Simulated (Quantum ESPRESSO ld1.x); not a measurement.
The numbers below are computed, except where a source is named.
Task: All-electron atom: Bk4+ in [Rn] 5f7. Level of theory: Dirac Kohn-Sham, relativistic LDA (MacDonald-Vosko exchange, VWN5 correlation), spin-unpolarised, spherical densities, point nucleus; open shells fill j = l - 1/2 first (ld1.x of Quantum ESPRESSO 7.5). Some entries of the table are withheld. Estimate them.

orbital  occ.  eigenvalue (hartree)  <1/r> (bohr^-1)
1s1/2       2              -4813.39            135.3
2s1/2       2              -919.518            34.59
2p1/2       2              -887.971            34.39
2p3/2       4              -707.209            24.15
3s1/2       2              -237.424            12.50
3p1/2       2              -223.163            12.37
3p3/2       4              -180.865            9.648
3d3/2       4              -158.942            9.561
3d5/2       6              -150.585            9.042
4s1/2       2              -63.5426            5.365
4p1/2       2              -57.0280            5.246
4p3/2       4              -45.6865            4.306
4d3/2       4              -35.5035            4.137
4d5/2       6              -33.4479            3.954
4f5/2       6              -19.9659              (1)
4f7/2       8              -19.4039              (2)
5s1/2       2              -15.7261            2.425
5p1/2       2              -13.0907            2.310
5p3/2       4              -10.2105            1.954
5d3/2       4              -6.37554            1.739
5d5/2       6              -5.94225            1.667
6s1/2       2              -3.55608            1.035
6p1/2       2              -2.74935           0.9297
6p3/2       4              -2.24111           0.7872
5f5/2       6                   (3)              (4)
5f7/2       1                   (5)              (6)

Result: 
(1) 4f5/2 <1/r> (bohr^-1): 3.711
(2) 4f7/2 <1/r> (bohr^-1): 3.642
(3) 5f5/2 eigenvalue (hartree): -1.77395
(4) 5f5/2 <1/r> (bohr^-1): 1.191
(5) 5f7/2 eigenvalue (hartree): -1.71207
(6) 5f7/2 <1/r> (bohr^-1): 1.162

Run time: the calculation behind this took 0.8 s of wall time on one thread (processor not recorded).
